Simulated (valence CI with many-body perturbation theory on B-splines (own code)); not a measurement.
No XCVI: key properties

Calculated by relativistic CI+MBPT: five valence electrons over a frozen Dirac-Fock core [He], a basis of 9 s, 9 p, 8 d, 6 f, 3 g, 1 h functions for each j, with the one-electron correlation potential Σ1 (screened to all orders), the two-electron term Σ2, the three-electron term Σ3, Breit, model QED; selected single and double excitations, second order for the rest, scaled by the run's own slope (own B-spline code, finite nucleus).

No measured spectrum was set against this ion. As an estimate, large intervals hold to a few tenths of a per cent, small ones and those within an open d or f shell to about a per cent. Among the levels kept, up to 1700 cm⁻¹ of a level comes from second order outside the variational space, and about a tenth of that is noise between levels of different J, which matters for small intervals.

Levels are named by their leading jj configuration (3d3/2^4 stands for four electrons in 3d with j = 3/2), which in mixed levels can hold well under half, so a name can repeat and another be missing.

Rates and lifetimes use the calculated energies. Strong lines usually hold to 10 to 20 %, long lifetimes can be off by a factor of two.

**Question.** What is the ground level?

**Answer.** (2s^2 2p1/2^2 2p3/2) J=3/2, composition 50 % 2s2 2p3 2P° + 28 % 2s2 2p3 2D° + 23 % 2s2 2p3 4S°, g = 1.267.

**Question.** Where does the other parity begin?

**Answer.** At (2s 2p1/2^2 2p3/2^2) J=5/2, 534.0 Ry.

**Question.** Among levels below 1810.4 Ry, which E1 lines absorb most strongly from the ground level?

**Answer.** to (2s^2 2p1/2^2 3d5/2) J=5/2 at 0.06520 nm, f = 0.535; to (2s 2p1/2^2 2p3/2^2) J=3/2 at 0.1666 nm, f = 0.251; to (2s 2p1/2^2 2p3/2 3p1/2) J=5/2 at 0.05227 nm, f = 0.139.

**Question.** What are the static dipole polarisabilities of the lowest levels?

**Answer.** (2s^2 2p1/2^2 2p3/2) J=3/2 9.23e-06 (tensor 1.3e-06) bohr³, of which the core gives 4.04e-08.

**Question.** How well does LS coupling describe the low levels?

**Answer.** Among the lowest 20 levels the leading LS term, summed over configurations, holds 64 % on average. For single configurations the figures are 64 % in LS and 100 % in jj coupling. Terms mix most in the J = 3/2 level at 1355.7 Ry, where the leading one holds 36 %.

**Question.** Name the longest-lived excited levels whose lifetime is computed, and their main decay.

**Answer.** (2s^2 2p1/2 2p3/2^2) J=5/2 at 491.9 Ry lives 2.14 ps, mostly by M1 to (2s^2 2p1/2^2 2p3/2) J=3/2.

**Question.** What is the ionisation energy?

**Answer.** 33196 eV; NIST lists 33200 ± 400 eV (theoretical).

Cost: the run behind this needed 24 s of wall time on one thread of Arm Neoverse V1. The host was shared with other jobs, which can slow a run.
